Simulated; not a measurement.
One start relaxed at several levels (unnamed code in def2-TZVP with def2 ECPs; correlated levels with the program's default frozen cores; the program runs unrestricted): TlCl, multiplicity 3.

```xyz
2

Tl    -0.7954    -0.7213    -0.7540
Cl     0.7954     0.7213     0.7540
```
Charge 0, spin multiplicity 3.

MP2 started from a stationary point reached with r2SCANh/def2-TZVP with def2 ECPs; CCSD(T) started from a stationary point reached with r2SCANh/def2-TZVP with def2 ECPs. Bonds are judged by distance (1.2 times the sum of covalent radii, 1.32 for bridging hydrogen, 1.5 where pieces are held stiffly; atoms across a flat four-ring of two O, N, S or halogen bridges, and doubly bridged s-block atoms, are not joined).

The multiplicity alone is fixed; the levels may sit in different spatial states.

```json
[
 {"level": "r2SCANh", "first stationary point": "minimum", "lowering from it (kcal/mol)": "0.0", "final structure": "same bonds", "point group": "C∞v", "Cl–Tl bonds (Å)": "2.484", "lowest mode (cm⁻¹)": "217", "rough cost (core-s, shared machine)": "70"},
 {"level": "CAM-B3LYP", "first stationary point": "minimum", "lowering from it (kcal/mol)": "0.0", "final structure": "same bonds", "point group": "C∞v", "Cl–Tl bonds (Å)": "2.536", "lowest mode (cm⁻¹)": "178", "rough cost (core-s, shared machine)": "50"},
 {"level": "MP2", "first stationary point": "minimum", "lowering from it (kcal/mol)": "0.0", "final structure": "same bonds", "point group": "C∞v", "Cl–Tl bonds (Å)": "2.541", "lowest mode (cm⁻¹)": "140", "rough cost (core-s, shared machine)": "90 (from a pre-relaxed start)"},
 {"level": "CCSD(T)", "first stationary point": "minimum", "lowering from it (kcal/mol)": "0.0", "final structure": "same bonds", "point group": "C∞v", "Cl–Tl bonds (Å)": "?", "lowest mode (cm⁻¹)": "?", "rough cost (core-s, shared machine)": "2000 (from a pre-relaxed start)"}
]
```

Q: Estimate the withheld CCSD(T) entries.

A: 
- CCSD(T), Cl–Tl bonds (Å): 2.521
- CCSD(T), lowest mode (cm⁻¹): 189

Spin–orbit coupling is left out, which matters for heavy atoms.
r2SCANh: At this level the state lies 93.0 kcal/mol above the end found at multiplicity 1.
r2SCANh, CAM-B3LYP: At the end point <S²> = 2.01.
CAM-B3LYP: At this level the state lies 95.0 kcal/mol above the end found at multiplicity 1.
MP2: At this level the state lies 101.9 kcal/mol above the end found at multiplicity 1.
MP2, CCSD(T): At the end point <S²> of the reference = 2.05.
CCSD(T): At this level the state lies 95.5 kcal/mol above the end found at multiplicity 1.
CCSD(T): Frozen orbitals beyond the core potentials: 9.
